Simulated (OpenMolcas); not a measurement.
Ag2+ with 6 ligands (cyanide (C-bound)) in octahedral coordination (Oh) at 2.42 Å. A charge of +0.667 e stands 2.8 Å behind each ligand. Ligand basis ANO-RCC-VDZP.

```yaml
Program: OpenMolcas
Method: CASSCF
Basis: ANO-RCC-VTZP [7s6p4d2f1g]
Scalar_Hamiltonian: DKH2, point nucleus
Active_space: 9 electrons in 5 orbitals (4d)
State_averaging: 2S+1 = 2 even, 5 roots
Spin-orbit_coupling: RASSI with atomic mean-field integrals over the reference wave functions
```

(1) What is the spin-free ground state (labels of O, the rotations of Oh)?

(2) Where is the first state of the same spin?

(3) What are the lowest two levels with spin-orbit coupling?

(4) What is χT at 300 K, and how does it compare with the textbook value?

(5) Which ligand-field parameters describe the states?

Results:

(1) 2E, 2-fold in its orbital part; it has the highest spin that d9 allows.

(2) 2T2 at 13300 cm-1 above the ground state.

(3) A 4-fold level Γ8, then a 2-fold level Γ7 11894 cm-1 above it. Their leading multiplicities are 2 (100 %) and 2 (100 %).

(4) The lowest level has 2S+1 = 2, for which the spin-only value is χT = S(S+1) / 2 = 0.375 cm3 K/mol (g = 2). The computed 0.545 at 300 K differs by +0.170, through orbital momentum, spin-orbit coupling and any other state in reach.

(5) The gap between the two states is 10Dq = 13307 cm-1. 

An orbital doublet at a regular site is open to a Jahn-Teller distortion, which this geometry leaves out. The least metal-like active orbital is 85 % on the metal (Löwdin) and no ligand orbital is active, so the numbers are rough. With metal d orbitals alone the field can be off either way by tens of per cent. Ligand-to-metal charge-transfer states are missing. No π* orbital is active, which lowers the field, and the bond length is a model value, so 10Dq can be off either way by tens of per cent, and charge-transfer states below the high d-d states are missing. The distance lies 4 % over the 2.32 Å that this model takes as the normal distance (a Shannon-type radius plus a fixed donor radius); by an R⁻⁵ law this alone changes a d-shell field by about -19 %. No measured value stands beside these numbers; the geometry was imposed, not optimised, and the real ion may take another.

The OpenMolcas run behind this (13 atoms in its input) took 39 s of wall time on one thread of Arm Neoverse V1. Command: `OMP_NUM_THREADS=1 MOLCAS_MEM=2457 MOLCAS_PROJECT=a pymolcas a.inp > a.log`. The host was shared with other jobs.
